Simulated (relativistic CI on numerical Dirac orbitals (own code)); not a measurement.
Inner-shell lines of Sb²⁹⁺

Method of calculation: Dirac-Coulomb-Breit CI, separate exchange-only KLI orbitals for each configuration, model QED, unscaled Slater integrals (own radial code, finite nucleus).

Configuration list (outside the closed core 1s2 2p6 3s2 3p6): 2s2 3d4, 2s 3d4 4p. Levels of other configurations are missing.

The table holds the strongest lines. The upper levels have an inner-shell vacancy. Auger decay, open to those above the ionisation limit, is not computed, and radiative decays to configurations outside the model are missing too. Absolute energies can be off by a few tenths of a per cent, so close lines can change order. LS names give the leading component, which can be well under half, for lower levels too. Brackets number the levels in order of energy.

```tsv
λ (Å)	Upper	Lower	A (s⁻¹)	gA (s⁻¹)
2.46836	2s 3d4 4p 5F°_5 [43]	2s2 3d4 5D_4 [5]	1.19e+13	1.31e+14
2.46668	2s 3d4 4p 5I°_6 [61]	2s2 3d4 3H_5 [10]	9.09e+12	1.18e+14
2.46641	2s 3d4 4p 5I°_5 [53]	2s2 3d4 3H_4 [7]	8.05e+12	8.85e+13
2.4662	2s 3d4 4p 3I°_7 [73]	2s2 3d4 3H_6 [12]	1.32e+13	1.98e+14
2.46551	2s 3d4 4p 5G°_6 [79]	2s2 3d4 3H_6 [12]	7.67e+12	9.97e+13
2.46364	2s 3d4 4p 3H°_6 [141]	2s2 3d4 1I_6 [20]	7.13e+12	9.27e+13
2.45962	2s 3d4 4p 5F°_3 [62]	2s2 3d4 5D_2 [3]	1.59e+13	1.12e+14
2.45928	2s 3d4 4p 5F°_4 [76]	2s2 3d4 5D_3 [4]	1.28e+13	1.15e+14
2.45839	2s 3d4 4p 7D°_5 [83]	2s2 3d4 5D_4 [5]	9.96e+12	1.10e+14
2.45764	2s 3d4 4p 5D°_4 [89]	2s2 3d4 5D_4 [5]	1.16e+13	1.05e+14
2.45746	2s 3d4 4p 5H°_5 [114]	2s2 3d4 3H_4 [7]	8.72e+12	9.59e+13
2.45724	2s 3d4 4p 5D°_3 [91]	2s2 3d4 5D_4 [5]	1.81e+13	1.27e+14
2.45723	2s 3d4 4p 3F°_4 [224]	2s2 3d4 3G_5 [19]	1.04e+13	9.33e+13
2.45717	2s 3d4 4p 3I°_7 [150]	2s2 3d4 3H_6 [12]	7.87e+12	1.18e+14
2.45641	2s 3d4 4p 3H°_5 [149]	2s2 3d4 3H_5 [10]	1.28e+13	1.40e+14
2.45603	2s 3d4 4p 3H°_6 [167]	2s2 3d4 3H_6 [12]	1.54e+13	2.00e+14
2.45598	2s 3d4 4p 3H°_4 [129]	2s2 3d4 3H_4 [7]	1.29e+13	1.16e+14
2.45566	2s 3d4 4p 3I°_7 [252]	2s2 3d4 1I_6 [20]	1.25e+13	1.87e+14
2.45503	2s 3d4 4p 3H°_6 [261]	2s2 3d4 1I_6 [20]	1.71e+13	2.22e+14
2.45485	2s 3d4 4p 5G°_6 [171]	2s2 3d4 3H_5 [10]	9.73e+12	1.27e+14
2.4548	2s 3d4 4p 3G°_4 [207]	2s2 3d4 3G_4 [13]	1.19e+13	1.07e+14
2.45467	2s 3d4 4p 3F°_4 [355]	2s2 3d4 1G_4 [31]	1.51e+13	1.36e+14
2.45459	2s 3d4 4p 3G°_5 [184]	2s2 3d4 3H_6 [12]	9.81e+12	1.08e+14
2.4539	2s 3d4 4p 1H°_5 [362]	2s2 3d4 1G_4 [31]	1.77e+13	1.95e+14
2.45384	2s 3d4 4p 3F°_4 [352]	2s2 3d4 3F_3 [28]	1.23e+13	1.11e+14
2.45353	2s 3d4 4p 5H°_7 [204]	2s2 3d4 3H_6 [12]	1.25e+13	1.87e+14
2.45297	2s 3d4 4p 3F°_3 [388]	2s2 3d4 1D_2 [33]	1.43e+13	9.99e+13
2.4527	2s 3d4 4p 1F°_3 [368]	2s2 3d4 1G_4 [31]	1.91e+13	1.34e+14
2.45268	2s 3d4 4p 3G°_5 [288]	2s2 3d4 1I_6 [20]	1.34e+13	1.47e+14
2.45224	2s 3d4 4p 1D°_2 [390]	2s2 3d4 1D_2 [33]	2.61e+13	1.31e+14
2.4519	2s 3d4 4p 3F°_4 [337]	2s2 3d4 1F_3 [25]	1.14e+13	1.03e+14
2.45177	2s 3d4 4p 3H°_6 [292]	2s2 3d4 3G_5 [19]	1.24e+13	1.61e+14
2.45133	2s 3d4 4p 3I°_7 [302]	2s2 3d4 1I_6 [20]	1.64e+13	2.46e+14
2.45118	2s 3d4 4p 5F°_5 [273]	2s2 3d4 3F_4 [16]	1.20e+13	1.32e+14
2.45031	2s 3d4 4p 3G°_5 [378]	2s2 3d4 1G_4 [31]	9.42e+12	1.04e+14
```

The calculation behind this took 0.4 s of wall time on one thread (processor not recorded).
